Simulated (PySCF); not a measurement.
A GIAO shielding run with PySCF 2.14.0 with density-fitted response routines (density fitting, non-relativistic, gas phase) on `C[C](=S)[GeH2][SH]`, C$_{2}$H$_{6}$GeS$_{2}$:

```
{"job": {"kind": "nmr", "xc": "B3LYP", "basis": "pcSseg-1", "pop": false}, "charge": 0, "multiplicity": 1}
C     -1.326610    -0.822426     0.074582
C     -0.618536     0.341296    -0.531205
S     -0.998852     0.999862    -1.966237
Ge     0.928060     1.059924     0.459701
S      2.494524    -0.531584     0.475565
H     -0.600663    -1.623672     0.297390
H     -1.766978    -0.530148     1.044380
H     -2.117413    -1.205226    -0.585458
H      1.425253     2.342287    -0.218074
H      0.601225     1.263135     1.952355
H      2.646294    -0.530395    -0.867717
```

Hardware: 1 thread of an Arm Neoverse V1, shared host.

Question: How large is the calculation?

Answer: 82 electrons, 153 basis functions and 916 auxiliary functions.

Question: How long does it take?

Answer: 14 s of wall time, with 12 SCF cycles and 5 response iterations. Times on a shared host scatter by some tens of per cent.

Question: And these other runs on the same molecule and hardware: GIAO shielding at B97-D/pcSseg-1; GIAO shielding at BLYP/pcSseg-1; GIAO shielding at BP86/pcSseg-1; GIAO shielding at HF/pcSseg-1; GIAO shielding at KT2/pcSseg-1; GIAO shielding at KT3/pcSseg-1?

Answer: B97-D/pcSseg-1: 153 functions, 21 s; BLYP/pcSseg-1: 153 functions, 21 s; BP86/pcSseg-1: 153 functions, 21 s; HF/pcSseg-1: 153 functions, 8.7 s; KT2/pcSseg-1: 153 functions, 21 s; KT3/pcSseg-1: 153 functions, 20 s.
